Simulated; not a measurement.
Relaxation of InBr3 (intended: SMILES [Br][In]([Br])[Br]; bond In1-Br3 stretched by 0.9 A). Method: PBE0-D3(BJ)/def2-TZVP with def2 ECPs, restricted.

Input:
```yaml
crystal:
  periodic: [false, false, false]
  atoms:
    - { symbol: In, position_ang: [0.0022, -0.2008, 0.1015] }
    - { symbol: Br, position_ang: [-1.9711, -1.7109, -0.0891] }
    - { symbol: Br, position_ang: [-0.0278, 2.8283, -1.4232] }
    - { symbol: Br, position_ang: [1.9967, -0.9166, 1.4109] }
basis:
  gaussian: { orbitals: def2-TZVP }
hamiltonian:
  xc: pbe0
  dispersion: d3bj
magnetization:
  spin_polarized: false
relax:
  f_tol: 0.004
  max_steps: 150
  escape_saddle: false
```

Output:

```
[...]
integrals: 0.23 GiB planned
1546 factors; integrals over basis functions are off by at most 3.2e-4 eV
mean field: 1.87 GiB planned
mean field evaluation 1: about -215288.9374 eV, gradient 2.5e1 eV
mean field evaluation 2: about -215270.0474 eV, gradient 7.5e1 eV
mean field evaluation 4: about -215291.0961 eV, gradient 9.2e0 eV
mean field evaluation 8: about -215291.3948 eV, gradient 5.7e-1 eV
mean field evaluation 16: about -215291.3962 eV, gradient 2.2e-5 eV
mean field -215291.39618430 eV, -7911.8128800235 hartree, gradient 2.5e-5 eV, S^2 0.000000; 0 other end points of the search recorded, 0 dependent functions left out
the calculation of the forces begins
reference -215291.39621702 eV, -7911.8128812257 hartree; 63, 63 occupied and 131, 131 virtual orbitals, 1546 factors
relax step   1: F+E_penalty+E_count = -215291.52555882 eV  Δ(F+E_penalty+E_count) = +0.000e0 eV  max|allowed force component| = 1.887e0 eV/Å  Δτ_max = 0.0000 Å  (30 SCF iters, accepted)
these checks for a lower state are left out or cut short: starts, cluster_reference, orbital_swaps, neighbouring_geometries, increment
integrals: 0.23 GiB planned
1546 factors; integrals over basis functions are off by at most 3.3e-4 eV
mean field: 1.88 GiB planned
mean field -215291.96236904 eV, -7911.8336869289 hartree, gradient 1.2e-5 eV, S^2 0.000000; 0 other end points of the search recorded, 0 dependent functions left out
the calculation of the forces begins
reference -215291.96240131 eV, -7911.8336881147 hartree; 63, 63 occupied and 131, 131 virtual orbitals, 1546 factors
relax step   2: F+E_penalty+E_count = -215292.09276326 eV  Δ(F+E_penalty+E_count) = -5.672e-1 eV  max|allowed force component| = 2.100e0 eV/Å  Δτ_max = 0.1948 Å  (35 SCF iters, accepted)
these checks for a lower state are left out or cut short: starts, cluster_reference, orbital_swaps, neighbouring_geometries, increment
integrals: 0.23 GiB planned
1546 factors; integrals over basis functions are off by at most 6.8e-4 eV
mean field: 1.85 GiB planned
mean field evaluation 32: about -215292.5569 eV, gradient 1.9e-5 eV
mean field -215292.55687839 eV, -7911.8555347444 hartree, gradient 1.9e-5 eV, S^2 0.000000; 0 other end points of the search recorded, 0 dependent functions left out
the calculation of the forces begins
reference -215292.55691017 eV, -7911.8555359126 hartree; 63, 63 occupied and 131, 131 virtual orbitals, 1546 factors
relax step   3: F+E_penalty+E_count = -215292.69135382 eV  Δ(F+E_penalty+E_count) = -5.986e-1 eV  max|allowed force component| = 2.281e0 eV/Å  Δτ_max = 0.1929 Å  (33 SCF iters, accepted)
these checks for a lower state are left out or cut short: starts, cluster_reference, orbital_swaps, neighbouring_geometries, increment
integrals: 0.24 GiB planned
1546 factors; integrals over basis functions are off by at most 8.8e-4 eV
mean field: 1.86 GiB planned
mean field -215293.13710326 eV, -7911.8768576151 hartree, gradient 2.1e-5 eV, S^2 0.000000; 0 other end points of the search recorded, 0 dependent functions left out
the calculation of the forces begins
reference -215293.13713459 eV, -7911.8768587666 hartree; 63, 63 occupied and 131, 131 virtual orbitals, 1546 factors
relax step   4: F+E_penalty+E_count = -215293.27785277 eV  Δ(F+E_penalty+E_count) = -5.865e-1 eV  max|allowed force component| = 1.662e0 eV/Å  Δτ_max = 0.1972 Å  (31 SCF iters, accepted)
these checks for a lower state are left out or cut short: starts, cluster_reference, orbital_swaps, neighbouring_geometries, increment
integrals: 0.24 GiB planned
1548 factors; integrals over basis functions are off by at most 6.2e-4 eV
mean field: 1.86 GiB planned
mean field -215293.32305647 eV, -7911.8836912695 hartree, gradient 1.6e-5 eV, S^2 0.000000; 0 other end points of the search recorded, 0 dependent functions left out
the calculation of the forces begins
reference -215293.32308765 eV, -7911.8836924155 hartree; 63, 63 occupied and 131, 131 virtual orbitals, 1548 factors
relax step   5: F+E_penalty+E_count = -215293.46718821 eV  Δ(F+E_penalty+E_count) = -1.893e-1 eV  max|allowed force component| = 1.488e-1 eV/Å  Δτ_max = 0.1357 Å  (30 SCF iters, accepted)
these checks for a lower state are left out or cut short: starts, cluster_reference, orbital_swaps, neighbouring_geometries, increment
integrals: 0.24 GiB planned
1548 factors; integrals over basis functions are off by at most 6.2e-4 eV
mean field: 1.86 GiB planned
mean field -215293.32424281 eV, -7911.8837348667 hartree, gradient 2.4e-5 eV, S^2 0.000000; 0 other end points of the search recorded, 0 dependent functions left out
the calculation of the forces begins
reference -215293.32427400 eV, -7911.8837360130 hartree; 63, 63 occupied and 131, 131 virtual orbitals, 1548 factors
relax step   6: F+E_penalty+E_count = -215293.46836463 eV  Δ(F+E_penalty+E_count) = -1.176e-3 eV  max|allowed force component| = 4.463e-3 eV/Å  Δτ_max = 0.0161 Å  (31 SCF iters, accepted)
these checks for a lower state are left out or cut short: starts, cluster_reference, orbital_swaps, neighbouring_geometries, increment
integrals: 0.24 GiB planned
1548 factors; integrals over basis functions are off by at most 6.2e-4 eV
mean field: 1.86 GiB planned
mean field -215293.32422755 eV, -7911.8837343059 hartree, gradient 8.1e-5 eV, S^2 0.000000; 0 other end points of the search recorded, 0 dependent functions left out
the calculation of the forces begins
reference -215293.32425874 eV, -7911.8837354522 hartree; 63, 63 occupied and 131, 131 virtual orbitals, 1548 factors
relax step   7: F+E_penalty+E_count = -215293.46837053 eV  Δ(F+E_penalty+E_count) = -5.896e-6 eV  max|allowed force component| = 1.020e-3 eV/Å  Δτ_max = 0.0014 Å  (21 SCF iters, accepted)
integrals: 0.24 GiB planned
1548 factors; integrals over basis functions are off by at most 6.2e-4 eV
mean field: 1.86 GiB planned
mean field evaluation 64: about -215293.3022 eV, gradient 6.5e-1 eV
mean field -215293.32422755 eV, -7911.8837343059 hartree, gradient 8.1e-5 eV, S^2 0.000000; 1 other end points of the search recorded, 0 dependent functions left out
the calculation of the forces begins
reference -215293.32425874 eV, -7911.8837354522 hartree; 63, 63 occupied and 131, 131 virtual orbitals, 1548 factors
Total energy: -215293.46840172 eV, -7911.8890326091 hartree
Atom 0 at    -0.000000    -0.000064     0.000057 Å, force    -0.000119     0.000515    -0.000313 eV/Å
Atom 1 at    -1.930028    -1.476933    -0.185988 Å, force     0.000484     0.000378     0.000043 eV/Å
Atom 2 at    -0.021478     2.177163    -1.095500 Å, force     0.000001    -0.001020     0.000509 eV/Å
Atom 3 at     1.951507    -0.700165     1.281531 Å, force    -0.000366     0.000128    -0.000239 eV/Å
Dipole moment:     0.000006    -0.000118     0.000062 e Å
```

Vibrations at the relaxed geometry, end of the output:

```
these checks for a lower state are left out or cut short: stability, starts, cluster_reference, orbital_swaps, neighbouring_geometries, increment
integrals: 0.17 GiB planned
1720 factors; their error is unknown
mean field: 1.76 GiB planned
mean field -215293.32110015 eV, -7911.8836193762 hartree, gradient 9.3e-7 eV, S^2 0.000000; 0 other end points of the search recorded, 0 dependent functions left out
the calculation of the forces begins
reference -215293.32113134 eV, -7911.8836205224 hartree; 63, 63 occupied and 131, 131 virtual orbitals, 1720 factors
Total energy: -215293.46532760 eV, -7911.8889196373 hartree
Atom 0 at    -0.000000    -0.000064     0.000057 Å, force    -0.000124     0.000511    -0.000314 eV/Å
Atom 1 at    -1.930028    -1.476933    -0.185988 Å, force     0.000491     0.000387     0.000042 eV/Å
Atom 2 at    -0.021478     2.177163    -1.095500 Å, force    -0.000000    -0.001029     0.000513 eV/Å
Atom 3 at     1.951507    -0.700165     1.281531 Å, force    -0.000367     0.000131    -0.000241 eV/Å
Dipole moment:     0.000006    -0.000118     0.000062 e Å
Vibrations: 60.62 60.69 78.49 212.79 286.40 286.49 cm⁻¹, zero-point energy 0.061093 eV
```

Outcome: the intended bonds are there; the six frequencies are all real, as at a minimum, but they are provisional, since the electronic state at a displaced point was in doubt. Bonds are judged by distance (1.2 times the sum of covalent radii, 1.32 for bridging hydrogen, 1.5 where pieces are held stiffly; atoms across a flat four-ring of two O, N, S or halogen bridges, and doubly bridged s-block atoms, are not joined).
